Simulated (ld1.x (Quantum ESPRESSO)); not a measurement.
# Varying the TM potential for protactinium

Base potential:

protactinium, norm-conserving Troullier–Martins (Kleinman–Bylander form), made with ld1.x (Quantum ESPRESSO) 7.5 (PBEsol, fully relativistic). Core [Rn], reference 5f2 6d1 7s2 7p0. Waves: 7p (bound, empty): rc 4.20 bohr; 6d (bound): rc 3.50 bohr; 5f (bound): rc 1.95 bohr; 7s (bound): rc 2.70 bohr. Local part: the s channel. Core correction: none.

Open shells are filled in proportion to 2j + 1 (rel_dist='average').

All-electron outer shells of the reference configuration (PBEsol, scalar-relativistic, ld1.x):

```csv
shell,level (eV),outermost node (bohr),outermost maximum (bohr)
6s,-45.73,0.80,1.39
6p,-22.42,0.91,1.65
7s,-4.19,1.79,3.54
6d,-2.39,1.10,2.46
5f,-2.37,0.45,1.11
7p,-1.14,2.27,4.96
```

Cutoffs, loose and tight: the cutoffs (Ry, on a coarse ladder) from which the occupation-weighted sum of valence levels, in a spherical-Bessel basis at the reference potential, stays within 10 and 1 mRy of its value at 400 Ry. They do not see the model core or the augmentation charge, which bear on the density cutoff. Test errors are all-electron minus pseudo excitation energies from the reference, over the configurations 5f2 6d1 7s1 7p0; 5f2 6d1 7s0 7p0; 5f2 6d0 7s0 7p0; 5f1 6d0 7s0 7p0; 5f1 6d1 7s2 7p0; 5f2 6d0 7s2 7p0; 5f2 6d1 7s0 7p1. A dash means not determined; rows that change the core or the reference have their own tests. The largest error is taken over the tests solved by every variant that gives reliable tests at all: 5f1 6d0 7s0 7p0; 5f2 6d0 7s0 7p0; 5f2 6d0 7s2 7p0; 5f2 6d1 7s0 7p0; 5f2 6d1 7s0 7p1; 5f2 6d1 7s1 7p0.

Cutoffs are not given where the Bessel-basis levels miss the radial ones by over 6 mRy, ghosts where they miss by over 20 mRy; a channel whose overlap is not positive is not tested.

```tsv
change	outcome	cutoff, loose	cutoff, tight	bound ghosts	largest test error (meV)
base	generated	70 Ry	80 Ry	none	-650
wave 7s (bound): rc 2.70 bohr becomes 7s (bound): rc 1.80 bohr	failed: invmat: error in DGETRF	–	–	–	–
wave 7s (bound): rc 2.70 bohr becomes 7s (bound): rc 2.12 bohr	failed: the pseudo-atom did not reach self-consistency	–	–	–	–
wave 7s (bound): rc 2.70 bohr becomes 7s (bound): rc 2.38 bohr	generated, misses its reference levels by 0.61 eV	–	–	not determined	-857
wave 7s (bound): rc 2.70 bohr becomes 7s (bound): rc 2.62 bohr	generated	70 Ry	80 Ry	none	-709
wave 7s (bound): rc 2.70 bohr becomes 7s (bound): rc 2.88 bohr	generated	70 Ry	80 Ry	none	-477
wave 7s (bound): rc 2.70 bohr becomes 7s (bound): rc 3.24 bohr	generated	70 Ry	80 Ry	none	+398
```

Task: What comes out with this change to the base: wave 7s (bound): rc 2.70 bohr becomes 7s (bound): rc 4.08 bohr?

Result: outcome: generated; cutoff, loose: 70 Ry; cutoff, tight: 80 Ry; bound ghosts: none; largest test error (meV): -391.

Reading the sweep of the s radius (base included, trends over the rows without a ghost): The loose cutoff stays near 70 Ry. The median size of the test errors (rows with all tests solved) is not monotonic: lowest 32.8 meV at 3.24 bohr, highest 123.6 meV at 2.62 bohr. The generation fails at 1.8, 2.12 bohr.

Timing: 8 timed runs behind this (2 unconverged or failed) lasted 0.31 to 4.8 s of wall time each (median 4.7 s), on one thread (processor not recorded).
